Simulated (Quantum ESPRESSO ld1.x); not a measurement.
Values are calculated unless marked as measured or tabulated.
The californium ion Cf63+, 35 electrons, occupied as [Ar] 3d10 4s2 4p5.

Code: ld1.x of Quantum ESPRESSO 7.5. Model: scalar-relativistic Kohn-Sham, revPBE, spin-unpolarised, spherical densities, point nucleus.

Energy parts (eV):
total: -804744.2
kinetic: 996192.7
electron-nucleus: -1922813.7
Hartree: 132056.3
exchange-correlation: -10179.6

Orbitals (lengths in bohr, moments of r in powers of bohr; r(max) is where P^2 peaks):
orbital  occ.  eigenvalue (eV)    r(max)  <1/r>       <r^4>
1s          2          -139707  0.007183  139.0   1.378e-07
2s          2         -29873.8   0.04358  32.80  0.00001816
2p          6         -24909.7   0.03804  26.24  0.00001777
3s          2         -10381.4    0.1231  12.18   0.0006014
3p          6         -9008.54    0.1273  10.38   0.0007375
3d         10         -7986.33    0.1039  9.546   0.0005536
4s          2         -4999.21    0.2604  5.896    0.008443
4p          5         -4490.39    0.2759  5.221     0.01070

The highest occupied level is 4p at -4490.4 eV. The density falls to 0.001 e/bohr^3 at r = 0.73 bohr.

Run time: the run behind this took 1 s of wall time on one thread of Intel Xeon at 2.6 GHz. The host was shared with other jobs.
